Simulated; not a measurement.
Final energies of Al(Me)2(OSiH3) in kcal/mol relative to the state "singlet", each level at its own relaxed geometry (unnamed code in def2-TZVP; open shells unrestricted; singlets unrestricted at PBE, unrestricted at r2SCAN, unrestricted at B3LYP (VWN5), unrestricted at PBE0). A star marks a level that ends at another structure (bonds, symmetry or shape) than PBE0. Multiplicity 5 is not shown (unconverged, doubtful, dissociated or too high). These are local relaxations, not a global search.

The multiplicity alone is fixed; the levels may sit in different spatial states of the open shells.

The structure taken as zero, at PBE0/def2-TZVP:

```xyz
14

Al     0.1179     0.4914     0.2836
C      1.5732     1.6911    -0.1999
H      2.5431     1.2084    -0.0389
H      1.5661     2.6181     0.3787
H      1.5323     1.9546    -1.2613
C     -1.1128     0.7915     1.7636
H     -1.7838    -0.0538     1.9317
H     -1.7325     1.6761     1.5800
H     -0.5716     0.9853     2.6954
O     -0.0734    -0.9028    -0.6600
Si    -0.4294    -2.2808    -1.4305
H     -1.6677    -2.8980    -0.8787
H      0.6838    -3.2580    -1.2834
H     -0.6452    -2.0232    -2.8804
```
Charge 0, spin multiplicity 1.

Some of these ends are very flat (a mode under 20 cm⁻¹), so their symmetry is not resolved and earns no star.

```tsv
state	ends at PBE0 as	PBE	r2SCAN	B3LYP (VWN5)	PBE0
singlet	bonds of the start, trigonal planar (C1)	0.0	0.0	0.0	0.0
triplet	bonds of the start, pyramidal, angles summing to 298° (C1)	74.2	73.7	78.4*	?
```

**Question.** Estimate the withheld PBE0 energies.

**Answer.** 
- triplet, PBE0: 77.7

* triplet, B3LYP (VWN5): complex of CH6AlOSi + CH3 (closest contact Al···C 2.6 Å) (C1).
